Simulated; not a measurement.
Species: Bh III. Configuration: [Rn] 5f14 6d5 (not the ground configuration). All-electron calculation, Dirac Kohn-Sham, PBE, spin-unpolarised, spherical densities, point nucleus; open shells are shared between the two j in proportion to 2j + 1. Program: a radial shooting solver on a logarithmic mesh with Libxc functionals.

Spin-orbit splittings of the eigenvalues, e(l+1/2) - e(l-1/2), with zeta = 2 splitting/(2l+1) and mean radii in bohr:

shell	occ.	splitting (eV)	zeta (eV)	<r> j=l-1/2	<r> j=l+1/2
2p	6	8421	5614	0.03450	0.04706
3p	6	2016	1344	0.1074	0.1297
3d	10	362.1	144.9	0.1109	0.1171
4p	6	563.5	375.7	0.2445	0.2860
4d	10	94.82	37.93	0.2781	0.2894
4f	14	27.33	7.809	0.2696	0.2749
5p	6	154.8	103.2	0.5077	0.5920
5d	10	22.32	8.928	0.6346	0.6614
5f	14	4.081	1.166	0.8217	0.8439
6p	6	27.78	18.52	1.146	1.399
6d	5	1.907	0.7627	1.937	2.064

Time and hardware: the calculation behind this took 0.31 s of wall time on one thread (processor not recorded).
